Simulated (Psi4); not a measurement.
H4Al2F2O4, singlet, geometry from GFN2-xTB (such geometries of metal compounds can be far from the true shape); MP2/STO-3G (Psi4).

Here is a job for Psi4.
```
memory 2 GB

molecule {
0 1
Al    1.35802016    0.01634405   -0.02034823
Al   -1.35802016   -0.01634405    0.02034823
F    -0.01434739    1.19837546    0.00502590
O     2.07830970    0.01884421    1.43971609
H     2.36678436    0.01854016    2.33571943
O     2.09992097    0.03132440   -1.47436273
H     2.17978210    0.03621964   -2.41360397
F     0.01434739   -1.19837546   -0.00502590
O    -2.09992097   -0.03132440    1.47436273
H    -2.17978210   -0.03621964    2.41360397
O    -2.07830970   -0.01884421   -1.43971609
H    -2.36678436   -0.01854016   -2.33571943
}

set {
  basis sto-3g
}

energy('mp2')
print_variables()
```

Q: What does Psi4 print? Leave out banner, timings and long lists.

A: 
```
    SCF Algorithm Type (re)set to DF.

   => Loading Basis Set <=

    Name: STO-3G
    Role: ORBITAL
    Keyword: BASIS

         ---------------------------------------------------------
                                   SCF
               by Justin Turney, Rob Parrish, Andy Simmonett
                          and Daniel G. A. Smith
                              RHF Reference
         ---------------------------------------------------------

  ==> Geometry <==

    Molecular point group: ci
    Full point group: Ci

    Geometry (in Angstrom), charge = 0, multiplicity = 1:

       Center              X                  Y                   Z               Mass
    ------------   -----------------  -----------------  -----------------  -----------------
         AL           1.358020160000     0.016344050000    -0.020348230000    26.981538530000
         AL          -1.358020160000    -0.016344050000     0.020348230000    26.981538530000
         F           -0.014347390000     1.198375460000     0.005025900000    18.998403162730
         O            2.078309700000     0.018844210000     1.439716090000    15.994914619570
         H            2.366784360000     0.018540160000     2.335719430000     1.007825032230
         O            2.099920970000     0.031324400000    -1.474362730000    15.994914619570
         H            2.179782100000     0.036219640000    -2.413603970000     1.007825032230
         F            0.014347390000    -1.198375460000    -0.005025900000    18.998403162730
         O           -2.099920970000    -0.031324400000     1.474362730000    15.994914619570
         H           -2.179782100000    -0.036219640000     2.413603970000     1.007825032230
         O           -2.078309700000    -0.018844210000    -1.439716090000    15.994914619570
         H           -2.366784360000    -0.018540160000    -2.335719430000     1.007825032230

  Running in ci symmetry.

  Rotational constants: A =      0.07910  B =      0.03710  C =      0.03019 [cm^-1]
  Rotational constants: A =   2371.45167  B =   1112.34048  C =    905.21746 [MHz]
  Nuclear repulsion =  600.159551897145889

  Charge       = 0
  Multiplicity = 1
  Electrons    = 80
  Nalpha       = 40
  Nbeta        = 40

  ==> Algorithm <==

  SCF Algorithm Type is DF.
  DIIS enabled.
  MOM disabled.
  Fractional occupation disabled.
  Guess Type is SAD.
  Energy threshold   = 1.00e-08
  Density threshold  = 1.00e-08
  Integral threshold = 1.00e-12

  ==> Primary Basis <==

[...]
  @DF-RHF Final Energy:  -972.07070673604005
    Total Energy =                       -972.0707067360400515
[...]

  //>>>>>>>>>>>>>>>>>>>>>>>>>>>>>>>>>>>//
  //               DFMP2               //
  //<<<<<<<<<<<<<<<<<<<<<<<<<<<<<<<<<<<//

   => Loading Basis Set <=

    Name: (STO-3G AUX)
    Role: RIFIT
    Keyword: DF_BASIS_MP2

	 --------------------------------------------------------
	                          DF-MP2
	      2nd-Order Density-Fitted Moller-Plesset Theory

	        Rob Parrish, Justin Turney, Andy Simmonett,
	           Ed Hohenstein, and C. David Sherrill
	 --------------------------------------------------------

   => Auxiliary Basis Set <=

  Basis Set: (STO-3G AUX)
    Blend: DEF2-SVP-RI
    Number of shells: 160
    Number of basis functions: 468
    Number of Cartesian functions: 536
    Spherical Harmonics?: true
    Max angular momentum: 3

	 --------------------------------------------------------
	                 NBF =    52, NAUX =   468
	 --------------------------------------------------------
	   CLASS    FOCC     OCC    AOCC    AVIR     VIR    FVIR
	   PAIRS       0      40      40      12      12       0
	 --------------------------------------------------------

	-----------------------------------------------------------
	 ==================> DF-MP2 Energies <====================
	-----------------------------------------------------------
	 Reference Energy          =    -972.0707067360400515 [Eh]
	 Singles Energy            =      -0.0000000000000000 [Eh]
	 Same-Spin Energy          =      -0.0394681391450918 [Eh]
	 Opposite-Spin Energy      =      -0.1616973184559370 [Eh]
	 Correlation Energy        =      -0.2011654576010288 [Eh]
	 Total Energy              =    -972.2718721936411157 [Eh]
	-----------------------------------------------------------
	 ================> DF-SCS-MP2 Energies <==================
	-----------------------------------------------------------
	 SCS Same-Spin Scale       =       0.3333333333333333 [-]
	 SCS Opposite-Spin Scale   =       1.2000000000000000 [-]
	 SCS Same-Spin Energy      =      -0.0131560463816973 [Eh]
	 SCS Opposite-Spin Energy  =      -0.1940367821471244 [Eh]
	 SCS Correlation Energy    =      -0.2071928285288217 [Eh]
	 SCS Total Energy          =    -972.2778995645688838 [Eh]
	-----------------------------------------------------------

  Variable Map:
  ----------------------------------------------------------------------------
[...]
  Array Variable Map:
  ----------------------------------------------------------------------------
[...]
[...]
```
